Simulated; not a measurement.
Species: Mn2+. Configuration: [Ar] 3d5. Calculated with a radial shooting solver on a logarithmic mesh with Libxc functionals: Dirac Kohn-Sham, LDA (Slater exchange, Perdew-Wang correlation), spin-unpolarised, spherical densities, point nucleus; open shells fill j = l - 1/2 first.

Unscreened Slater integrals over Kohn-Sham orbitals (hartree). Large and small components are both included.

\begin{tabular}{lr}
integral & value \\ \hline
F0(3d5/2,3d5/2) & 0.80854 \\
F2(3d5/2,3d5/2) & 0.36853 \\
F4(3d5/2,3d5/2) & 0.22816 \\
F0(3d5/2,3d3/2) & 0.81015 \\
F2(3d5/2,3d3/2) & 0.36925 \\
G2(3d5/2,3d3/2) & 0.36901 \\
G4(3d5/2,3d3/2) & 0.22847 \\
F0(3d5/2,3p3/2) & 0.88977 \\
F2(3d5/2,3p3/2) & 0.41522 \\
G1(3d5/2,3p3/2) & 0.51602 \\
G3(3d5/2,3p3/2) & 0.31049 \\
F0(3d5/2,3p1/2) & 0.89373 \\
G3(3d5/2,3p1/2) & 0.31145 \\
F0(3d3/2,3d3/2) & 0.81176 \\
F2(3d3/2,3d3/2) & 0.36998 \\
F0(3d3/2,3p3/2) & 0.89174 \\
F2(3d3/2,3p3/2) & 0.41624 \\
G1(3d3/2,3p3/2) & 0.51713 \\
G3(3d3/2,3p3/2) & 0.31119 \\
F0(3d3/2,3p1/2) & 0.89573 \\
G1(3d3/2,3p1/2) & 0.51944 \\
F0(3p3/2,3p3/2) & 0.99564 \\
F2(3p3/2,3p3/2) & 0.49660 \\
F0(3p3/2,3p1/2) & 1.0007 \\
G2(3p3/2,3p1/2) & 0.49875 \\
F0(3p1/2,3p1/2) & 1.0058 \\
\end{tabular}

The run behind this needed 0.12 s (wall time) on one thread (processor not recorded).
